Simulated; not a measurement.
**Nudged elastic band run: AlBH8N2O2**

input.yaml

```yaml
crystal:
  periodic: [false, false, false]
  atoms:
    - { symbol: B, position_ang: [0.134704, -0.24231, 0.258836] }
    - { symbol: "N", position_ang: [0.230691, -1.448703, 0.984323] }
    - { symbol: H, position_ang: [-0.413053, -1.713708, 1.699292] }
    - { symbol: H, position_ang: [1.055318, -2.01024, 0.97278] }
    - { symbol: "N", position_ang: [1.141532, 0.310564, -0.536739] }
    - { symbol: H, position_ang: [2.079873, -0.025611, -0.540805] }
    - { symbol: H, position_ang: [0.997587, 1.137256, -1.079344] }
    - { symbol: O, position_ang: [-1.099045, 0.464843, 0.309598] }
    - { symbol: H, position_ang: [-1.843327, -0.038019, 0.608796] }
    - { symbol: O, position_ang: [-0.685065, 3.069329, 1.542216] }
    - { symbol: Al, position_ang: [-1.486624, 2.414819, 0.169508] }
    - { symbol: H, position_ang: [-3.078849, 2.278819, 0.260175] }
    - { symbol: H, position_ang: [-0.788577, 2.75801, -1.217597] }
    - { symbol: H, position_ang: [-1.068163, 3.362651, 2.349162] }
basis:
  gaussian: { orbitals: def2-SVP }
hamiltonian:
  xc: hf
neb:
  order_check: false
  images: 9
  f_tol: 0.05
  max_iterations: 60
  final_atoms:
    - { symbol: B, position_ang: [-0.12876868, 1.05092373, -0.67203778] }
    - { symbol: "N", position_ang: [0.16372974, -1.2762207, 2.4287418] }
    - { symbol: H, position_ang: [-0.6958606, -0.73811032, 2.3532708] }
    - { symbol: H, position_ang: [-0.01124162, -2.04333647, 3.067225] }
    - { symbol: "N", position_ang: [1.22936462, 1.01300243, -1.07076875] }
    - { symbol: H, position_ang: [1.79280487, 0.19026232, -1.06218413] }
    - { symbol: H, position_ang: [1.65405965, 1.7961447, -1.52343464] }
    - { symbol: O, position_ang: [-0.75606633, -0.0276502, -0.10874335] }
    - { symbol: H, position_ang: [-0.20741809, -0.7484644, 0.16414014] }
    - { symbol: O, position_ang: [-0.85876322, 2.18727119, -0.82362722] }
    - { symbol: Al, position_ang: [-2.21746414, 2.94586135, -0.15263478] }
    - { symbol: H, position_ang: [-3.15226115, 3.77719984, -1.10557506] }
    - { symbol: H, position_ang: [-2.470472, 2.86737693, 1.40208067] }
    - { symbol: H, position_ang: [0.83535894, -0.67656037, 2.88374829] }
  initial_path:
    images:
      - { positions_ang: [[0.134704, -0.24231, 0.258836], [0.230691, -1.448703, 0.984323], [-0.413053, -1.713708, 1.699292], [1.055318, -2.01024, 0.97278], [1.141532, 0.310564, -0.536739], [2.079873, -0.025611, -0.540805], [0.997587, 1.137256, -1.079344], [-1.099045, 0.464843, 0.309598], [-1.843327, -0.038019, 0.608796], [-0.685065, 3.069329, 1.542216], [-1.486624, 2.414819, 0.169508], [-3.078849, 2.278819, 0.260175], [-0.788577, 2.75801, -1.217597], [-1.068163, 3.362651, 2.349162]] }
      - { positions_ang: [[0.09859351, -0.18742343, 0.19039266], [0.19244035, -1.18877262, 1.14866596], [-0.4948732, -1.45927852, 1.82940339], [1.03397645, -1.59971553, 1.24148866], [1.16511078, 0.26109875, -0.61312241], [2.00002621, -0.18866349, -0.68815868], [1.144248, 1.10753005, -1.08966744], [-1.13854768, 0.39952835, 0.10253939], [-1.84001608, -0.17197021, 0.37239274], [-0.58341599, 2.77305812, 1.35656072], [-1.51897808, 2.44973732, 0.25697581], [-3.05353918, 2.23406691, 0.19567929], [-0.95767325, 3.00670393, -0.72010893], [-0.87034984, 2.88180038, 2.19715983]] }
      - { positions_ang: [[0.06248301, -0.13253686, 0.12194932], [0.1541897, -0.92884225, 1.31300892], [-0.57669341, -1.20484903, 1.95951477], [1.0126349, -1.18919106, 1.51019733], [1.18868957, 0.21163351, -0.68950582], [1.92017942, -0.35171597, -0.83551236], [1.290909, 1.07780411, -1.09999087], [-1.17805036, 0.3342137, -0.10451922], [-1.83670516, -0.30592142, 0.13598949], [-0.48176697, 2.47678724, 1.17090545], [-1.55133216, 2.48465563, 0.34444362], [-3.02822935, 2.18931481, 0.13118358], [-1.12676951, 3.25539785, -0.22262086], [-0.67253668, 2.40094975, 2.04515766]] }
      - { positions_ang: [[0.02637252, -0.07765029, 0.05350599], [0.11593905, -0.66891187, 1.47735188], [-0.65851361, -0.95041955, 2.08962616], [0.99129334, -0.7786666, 1.77890599], [1.21226835, 0.16216826, -0.76588923], [1.84033263, -0.51476846, -0.98286604], [1.43757, 1.04807816, -1.11031431], [-1.21755303, 0.26889904, -0.31157783], [-1.83339424, -0.43987262, -0.10041377], [-0.38011796, 2.18051636, 0.98525017], [-1.58368624, 2.51957395, 0.43191142], [-3.00291953, 2.14456272, 0.06668787], [-1.29586576, 3.50409178, 0.27486721], [-0.47472352, 1.92009913, 1.89315548]] }
      - { positions_ang: [[-0.00973797, -0.02276372, -0.01493735], [0.0776884, -0.4089815, 1.64169484], [-0.74033381, -0.69599007, 2.21973754], [0.96995179, -0.36814213, 2.04761465], [1.23584714, 0.11270301, -0.84227263], [1.76048584, -0.67782094, -1.13021972], [1.58423099, 1.01835221, -1.12063774], [-1.25705571, 0.20358439, -0.51863644], [-1.83008333, -0.57382383, -0.33681702], [-0.27846895, 1.88424548, 0.7995949], [-1.61604032, 2.55449227, 0.51937923], [-2.9776097, 2.09981062, 0.00219215], [-1.46496201, 3.7527857, 0.77235528], [-0.27691036, 1.4392485, 1.74115331]] }
      - { positions_ang: [[-0.04584847, 0.03212285, -0.08338069], [0.03943775, -0.14905112, 1.8060378], [-0.82215401, -0.44156058, 2.34984893], [0.94861024, 0.04238234, 2.31632331], [1.25942592, 0.06323776, -0.91865604], [1.68063905, -0.84087343, -1.2775734], [1.73089199, 0.98862627, -1.13096118], [-1.29655839, 0.13826974, -0.72569505], [-1.82677241, -0.70777504, -0.57322028], [-0.17681993, 1.5879746, 0.61393962], [-1.6483944, 2.58941058, 0.60684704], [-2.95229988, 2.05505853, -0.06230356], [-1.63405827, 4.00147963, 1.26984334], [-0.0790972, 0.95839788, 1.58915114]] }
      - { positions_ang: [[-0.06243251, 0.23588302, -0.20111211], [0.06429615, -0.37448504, 1.9305786], [-0.79689533, -0.50087053, 2.35053331], [0.75663987, -0.37476142, 2.46650365], [1.25341366, 0.2531907, -0.94907858], [1.70307221, -0.63464628, -1.23449554], [1.71552553, 1.15012995, -1.20945587], [-1.18845998, 0.10508575, -0.60230471], [-1.50290154, -0.71591291, -0.42574819], [-0.31320859, 1.70783392, 0.32642625], [-1.76220834, 2.66070073, 0.45495068], [-2.99229213, 2.39948679, -0.27095786], [-1.80134102, 3.77465909, 1.29629081], [0.10379403, 0.63140623, 1.84807057]] }
      - { positions_ang: [[-0.07901655, 0.4396432, -0.31884353], [0.08915454, -0.59991895, 2.0551194], [-0.77163665, -0.56018048, 2.35121768], [0.5646695, -0.79190519, 2.61668399], [1.2474014, 0.44314363, -0.97950113], [1.72550538, -0.42841913, -1.19141769], [1.70015906, 1.31163364, -1.28795056], [-1.08036157, 0.07190176, -0.47891437], [-1.17903068, -0.72405078, -0.27827611], [-0.44959725, 1.82769323, 0.03891289], [-1.87602229, 2.73199089, 0.30305431], [-3.03228438, 2.74391505, -0.47961216], [-1.96862376, 3.54783855, 1.32273828], [0.28668526, 0.30441458, 2.10699]] }
      - { positions_ang: [[-0.09560059, 0.64340338, -0.43657494], [0.11401294, -0.82535287, 2.1796602], [-0.74637797, -0.61949043, 2.35190206], [0.37269913, -1.20904895, 2.76686433], [1.24138914, 0.63309656, -1.00992367], [1.74793854, -0.22219198, -1.14833984], [1.68479259, 1.47313733, -1.36644525], [-0.97226315, 0.03871777, -0.35552403], [-0.85515982, -0.73218866, -0.13080403], [-0.58598591, 1.94755255, -0.24860048], [-1.98983624, 2.80328104, 0.15115795], [-3.07227664, 3.08834331, -0.68826646], [-2.13590651, 3.32101801, 1.34918574], [0.46957649, -0.02257707, 2.36590943]] }
      - { positions_ang: [[-0.11218464, 0.84716356, -0.55430636], [0.13887134, -1.05078679, 2.304201], [-0.72111928, -0.67880038, 2.35258643], [0.18072875, -1.62619271, 2.91704466], [1.23537688, 0.8230495, -1.04034621], [1.77037171, -0.01596483, -1.10526199], [1.66942612, 1.63464101, -1.44493994], [-0.86416474, 0.00553379, -0.23213369], [-0.53128895, -0.74032653, 0.01666806], [-0.72237457, 2.06741187, -0.53611385], [-2.10365019, 2.87457119, -0.00073842], [-3.11226889, 3.43277157, -0.89692076], [-2.30318926, 3.09419747, 1.37563321], [0.65246772, -0.34956872, 2.62482886]] }
      - { positions_ang: [[-0.12876868, 1.05092373, -0.67203778], [0.16372974, -1.2762207, 2.4287418], [-0.6958606, -0.73811032, 2.3532708], [-0.01124162, -2.04333647, 3.067225], [1.22936462, 1.01300243, -1.07076875], [1.79280487, 0.19026232, -1.06218413], [1.65405965, 1.7961447, -1.52343464], [-0.75606633, -0.0276502, -0.10874335], [-0.20741809, -0.7484644, 0.16414014], [-0.85876322, 2.18727119, -0.82362722], [-2.21746414, 2.94586135, -0.15263478], [-3.15226115, 3.77719984, -1.10557506], [-2.470472, 2.86737693, 1.40208067], [0.83535894, -0.67656037, 2.88374829]] }
```

Command:

```bash
$ dft run input.yaml --threads 4 --pin off --max-ram 5120MiB --backend cpu --events-out ev --progress --plain --runs-dir out
```

Output, in part (warnings, iteration lines):

```
NEB end point (image 0): max|allowed force component| = 1.662e-2 eV/Å (the criterion of neb.relax_end_points is 1.000e-2)
WARN: NEB end point (image 10): max|allowed force component| = 4.109e-1 eV/Å (the criterion of neb.relax_end_points is 1.000e-2). That is over neb.f_tol: it is no minimum, so the barrier can be far off. Relax it first
NEB iter   1: max|band force component| = 2.831e1 eV/Å  barrier→ = 11.7791 eV  barrier← = 11.5430 eV  Δτ_max = 0.2000 Å  (392 SCF iters)
NEB iter   2: max|band force component| = 1.043e1 eV/Å  barrier→ = 4.6493 eV  barrier← = 4.4132 eV  Δτ_max = 0.2000 Å  (316 SCF iters)
NEB iter   3: max|band force component| = 5.496e0 eV/Å  barrier→ = 3.3117 eV  barrier← = 3.0755 eV  Δτ_max = 0.2000 Å  (299 SCF iters)
NEB iter   4: max|band force component| = 1.675e0 eV/Å  barrier→ = 2.9656 eV  barrier← = 2.7294 eV  Δτ_max = 0.2000 Å  (293 SCF iters)
NEB iter   5: max|band force component| = 1.442e0 eV/Å  barrier→ = 2.6742 eV  barrier← = 2.4380 eV  Δτ_max = 0.2000 Å  (295 SCF iters)
NEB iter   6: max|band force component| = 1.246e0 eV/Å  barrier→ = 2.3236 eV  barrier← = 2.0875 eV  Δτ_max = 0.2000 Å  (294 SCF iters)
NEB iter   7: max|band force component| = 1.846e0 eV/Å  barrier→ = 2.0171 eV  barrier← = 1.7809 eV  Δτ_max = 0.0999 Å  (295 SCF iters)
NEB iter   8: max|band force component| = 1.704e0 eV/Å  barrier→ = 1.6594 eV  barrier← = 1.4232 eV  Δτ_max = 0.1026 Å  (301 SCF iters)
NEB iter   9: max|band force component| = 9.566e-1 eV/Å  barrier→ = 1.4126 eV  barrier← = 1.1765 eV  Δτ_max = 0.2000 Å  (302 SCF iters)
NEB iter  10: max|band force component| = 8.654e-1 eV/Å  barrier→ = 1.6729 eV  barrier← = 1.4367 eV  Δτ_max = 0.1005 Å  (297 SCF iters)
NEB iter  11: max|band force component| = 8.005e-1 eV/Å  barrier→ = 1.6742 eV  barrier← = 1.4380 eV  Δτ_max = 0.0502 Å  (303 SCF iters)
NEB iter  12: max|band force component| = 8.192e-1 eV/Å  barrier→ = 1.6631 eV  barrier← = 1.4269 eV  Δτ_max = 0.0252 Å  (307 SCF iters)
NEB iter  13: max|band force component| = 5.602e-1 eV/Å  barrier→ = 1.6741 eV  barrier← = 1.4380 eV  Δτ_max = 0.0502 Å  (307 SCF iters)
NEB iter  14: max|band force component| = 5.737e-1 eV/Å  barrier→ = 1.7049 eV  barrier← = 1.4687 eV  Δτ_max = 0.1003 Å  (305 SCF iters)
NEB iter  15: max|band force component| = 5.315e-1 eV/Å  barrier→ = 1.6344 eV  barrier← = 1.3982 eV  Δτ_max = 0.1995 Å  (304 SCF iters)
NEB iter  16: max|band force component| = 8.447e-1 eV/Å  barrier→ = 1.4109 eV  barrier← = 1.1747 eV  Δτ_max = 0.1009 Å  (302 SCF iters)
NEB iter  17: max|band force component| = 5.009e-1 eV/Å  barrier→ = 1.3348 eV  barrier← = 1.0986 eV  Δτ_max = 0.1002 Å  (304 SCF iters)
NEB iter  18: max|band force component| = 5.966e-1 eV/Å  barrier→ = 1.4330 eV  barrier← = 1.1968 eV  Δτ_max = 0.0501 Å  (305 SCF iters)
NEB iter  19: max|band force component| = 1.137e0 eV/Å  barrier→ = 1.4141 eV  barrier← = 1.1779 eV  CI = image 5  Δτ_max = 0.0501 Å  (313 SCF iters)
NEB iter  20: max|band force component| = 1.177e0 eV/Å  barrier→ = 1.4991 eV  barrier← = 1.2630 eV  CI = image 5  Δτ_max = 0.0994 Å  (310 SCF iters)
NEB iter  21: max|band force component| = 1.140e0 eV/Å  barrier→ = 1.6196 eV  barrier← = 1.3834 eV  CI = image 5  Δτ_max = 0.1968 Å  (304 SCF iters)
NEB iter  22: max|band force component| = 1.159e0 eV/Å  barrier→ = 1.6551 eV  barrier← = 1.4189 eV  CI = image 5  Δτ_max = 0.2000 Å  (304 SCF iters)
NEB iter  23: max|band force component| = 1.407e0 eV/Å  barrier→ = 1.5255 eV  barrier← = 1.2893 eV  CI = image 5  Δτ_max = 0.1998 Å  (304 SCF iters)
NEB iter  24: max|band force component| = 1.304e0 eV/Å  barrier→ = 1.2142 eV  barrier← = 0.9780 eV  CI = image 5  Δτ_max = 0.2000 Å  (291 SCF iters)
NEB iter  25: max|band force component| = 1.235e0 eV/Å  barrier→ = 1.4593 eV  barrier← = 1.2231 eV  CI = image 3  Δτ_max = 0.1025 Å  (298 SCF iters)
NEB iter  26: max|band force component| = 9.708e-1 eV/Å  barrier→ = 1.3470 eV  barrier← = 1.1108 eV  CI = image 5  Δτ_max = 0.2000 Å  (300 SCF iters)
NEB iter  27: max|band force component| = 6.909e-1 eV/Å  barrier→ = 1.3628 eV  barrier← = 1.1266 eV  CI = image 3  Δτ_max = 0.2000 Å  (301 SCF iters)
NEB iter  28: max|band force component| = 8.562e-1 eV/Å  barrier→ = 1.4055 eV  barrier← = 1.1693 eV  CI = image 3  Δτ_max = 0.1004 Å  (300 SCF iters)
NEB iter  29: max|band force component| = 7.534e-1 eV/Å  barrier→ = 1.4095 eV  barrier← = 1.1734 eV  CI = image 3  Δτ_max = 0.1005 Å  (298 SCF iters)
NEB iter  30: max|band force component| = 4.635e-1 eV/Å  barrier→ = 1.3960 eV  barrier← = 1.1598 eV  CI = image 3  Δτ_max = 0.2000 Å  (300 SCF iters)
NEB iter  31: max|band force component| = 9.512e-1 eV/Å  barrier→ = 1.3905 eV  barrier← = 1.1543 eV  CI = image 3  Δτ_max = 0.1008 Å  (299 SCF iters)
NEB iter  32: max|band force component| = 6.379e-1 eV/Å  barrier→ = 1.3583 eV  barrier← = 1.1222 eV  CI = image 3  Δτ_max = 0.1004 Å  (299 SCF iters)
NEB iter  33: max|band force component| = 4.951e-1 eV/Å  barrier→ = 1.3445 eV  barrier← = 1.1084 eV  CI = image 3  Δτ_max = 0.1009 Å  (298 SCF iters)
NEB iter  34: max|band force component| = 4.381e-1 eV/Å  barrier→ = 1.3387 eV  barrier← = 1.1026 eV  CI = image 3  Δτ_max = 0.1004 Å  (299 SCF iters)
NEB iter  35: max|band force component| = 3.934e-1 eV/Å  barrier→ = 1.3291 eV  barrier← = 1.0929 eV  CI = image 3  Δτ_max = 0.1007 Å  (301 SCF iters)
NEB iter  36: max|band force component| = 5.237e-1 eV/Å  barrier→ = 1.3188 eV  barrier← = 1.0826 eV  CI = image 3  Δτ_max = 0.1005 Å  (300 SCF iters)
NEB iter  37: max|band force component| = 4.930e-1 eV/Å  barrier→ = 1.3065 eV  barrier← = 1.0703 eV  CI = image 3  Δτ_max = 0.1009 Å  (300 SCF iters)
NEB iter  38: max|band force component| = 4.216e-1 eV/Å  barrier→ = 1.2925 eV  barrier← = 1.0563 eV  CI = image 3  Δτ_max = 0.1005 Å  (298 SCF iters)
NEB iter  39: max|band force component| = 1.912e0 eV/Å  barrier→ = 1.3000 eV  barrier← = 1.0638 eV  CI = image 5  Δτ_max = 0.1014 Å  (298 SCF iters)
NEB iter  40: max|band force component| = 1.764e0 eV/Å  barrier→ = 1.2957 eV  barrier← = 1.0595 eV  CI = image 5  Δτ_max = 0.2000 Å  (302 SCF iters)
NEB iter  41: max|band force component| = 2.630e0 eV/Å  barrier→ = 1.6395 eV  barrier← = 1.4033 eV  CI = image 5  Δτ_max = 0.1011 Å  (302 SCF iters)
NEB iter  42: max|band force component| = 2.778e0 eV/Å  barrier→ = 1.7896 eV  barrier← = 1.5534 eV  CI = image 5  Δτ_max = 0.2000 Å  (298 SCF iters)
NEB iter  43: max|band force component| = 2.568e0 eV/Å  barrier→ = 1.8557 eV  barrier← = 1.6196 eV  CI = image 5  Δτ_max = 0.1994 Å  (295 SCF iters)
NEB iter  44: max|band force component| = 2.112e0 eV/Å  barrier→ = 1.7873 eV  barrier← = 1.5511 eV  CI = image 5  Δτ_max = 0.2000 Å  (298 SCF iters)
NEB iter  45: max|band force component| = 2.455e0 eV/Å  barrier→ = 1.6499 eV  barrier← = 1.4137 eV  CI = image 5  Δτ_max = 0.1979 Å  (297 SCF iters)
NEB iter  46: max|band force component| = 2.420e0 eV/Å  barrier→ = 1.5406 eV  barrier← = 1.3045 eV  CI = image 5  Δτ_max = 0.2000 Å  (297 SCF iters)
NEB iter  47: max|band force component| = 2.533e0 eV/Å  barrier→ = 1.5662 eV  barrier← = 1.3300 eV  CI = image 5  Δτ_max = 0.1970 Å  (298 SCF iters)
NEB iter  48: max|band force component| = 2.511e0 eV/Å  barrier→ = 1.5237 eV  barrier← = 1.2875 eV  CI = image 5  Δτ_max = 0.2000 Å  (301 SCF iters)
NEB iter  49: max|band force component| = 2.714e0 eV/Å  barrier→ = 1.5062 eV  barrier← = 1.2700 eV  CI = image 5  Δτ_max = 0.1996 Å  (298 SCF iters)
NEB iter  50: max|band force component| = 3.303e0 eV/Å  barrier→ = 1.5004 eV  barrier← = 1.2642 eV  CI = image 5  Δτ_max = 0.2000 Å  (299 SCF iters)
NEB iter  51: max|band force component| = 3.869e0 eV/Å  barrier→ = 1.6192 eV  barrier← = 1.3831 eV  CI = image 5  Δτ_max = 0.1987 Å  (302 SCF iters)
NEB iter  52: max|band force component| = 4.144e0 eV/Å  barrier→ = 1.7262 eV  barrier← = 1.4900 eV  CI = image 5  Δτ_max = 0.2000 Å  (296 SCF iters)
NEB iter  53: max|band force component| = 4.649e0 eV/Å  barrier→ = 2.1512 eV  barrier← = 1.9150 eV  CI = image 5  Δτ_max = 0.2000 Å  (297 SCF iters)
NEB iter  54: max|band force component| = 4.479e0 eV/Å  barrier→ = 2.3171 eV  barrier← = 2.0810 eV  CI = image 5  Δτ_max = 0.1997 Å  (300 SCF iters)
NEB iter  55: max|band force component| = 4.277e0 eV/Å  barrier→ = 2.3026 eV  barrier← = 2.0665 eV  CI = image 5  Δτ_max = 0.2000 Å  (299 SCF iters)
NEB iter  56: max|band force component| = 4.394e0 eV/Å  barrier→ = 2.5963 eV  barrier← = 2.3601 eV  CI = image 5  Δτ_max = 0.2000 Å  (288 SCF iters)
NEB iter  57: max|band force component| = 4.351e0 eV/Å  barrier→ = 2.1605 eV  barrier← = 1.9243 eV  CI = image 5  Δτ_max = 0.2000 Å  (298 SCF iters)
NEB iter  58: max|band force component| = 4.072e0 eV/Å  barrier→ = 2.1103 eV  barrier← = 1.8741 eV  CI = image 5  Δτ_max = 0.2000 Å  (298 SCF iters)
NEB iter  59: max|band force component| = 4.350e0 eV/Å  barrier→ = 2.4033 eV  barrier← = 2.1671 eV  CI = image 5  Δτ_max = 0.1992 Å  (295 SCF iters)
NEB iter  60: max|band force component| = 3.619e0 eV/Å  barrier→ = 2.0354 eV  barrier← = 1.7992 eV  CI = image 5  Δτ_max = 0.1883 Å  (298 SCF iters)
Error: NEB band did not converge after 60 iterations: max|band force component| = 3.62e0 eV/Å (threshold 5.0e-2); raise `neb.max_iterations` in a new run, which can start from the last band evaluated (`neb.initial_path`, with `crystal.atoms` and `neb.final_atoms` set to its first and last images), …
```

It did not converge within its limit. The band didn't meet its force threshold, so its energies are provisional: the largest band force was still 3.62 eV/Å, and over the last iterations the top moved between 2.04 and 2.40 eV. Neighbouring images lie up to 3.1 Å apart, so the band is torn or far too coarse. The end points aren't both relaxed to the band's threshold either. Inner images lie below an end point, which means an intermediate or an end that isn't the lowest structure nearby. The orbitals stay closed-shell, which can raise the energy where a bond breaks towards radicals; this wasn't checked here.

Final band (atoms are numbered from 1 in the order of the input):

| image | path coordinate (Å) | energy (kcal/mol) | B1–N2 (Å) | O8–Al11 (Å) | O10–H14 (Å) |
| --- | --- | --- | --- | --- | --- |
| 0 | 0.00 | 0.0 | 1.41 | 1.99 | 0.94 |
| 1 | 2.58 | 2.3 | 1.41 | 2.00 | 0.94 |
| 2 | 5.15 | 0.8 | 1.41 | 1.99 | 0.94 |
| 3 | 7.73 | 5.6 | 1.41 | 2.19 | 0.94 |
| 4 | 10.30 | 21.0 | 1.44 | 3.85 | 0.94 |
| 5 | 12.87 | 46.9 | 1.70 | 3.45 | 2.40 |
| 6 | 16.00 | 8.8 | 3.12 | 3.47 | 4.22 |
| 7 | 19.12 | 6.7 | 3.39 | 3.23 | 4.33 |
| 8 | 22.24 | -1.6 | 3.65 | 2.04 | 5.19 |
| 9 | 25.36 | -6.1 | 3.90 | 1.98 | 5.35 |
| 10 | 28.48 | 5.4 | 3.89 | 3.31 | 4.98 |

Time of the run: 11 min on 4 threads of Arm Neoverse V1, on a shared host, peak memory 0.3 GiB.
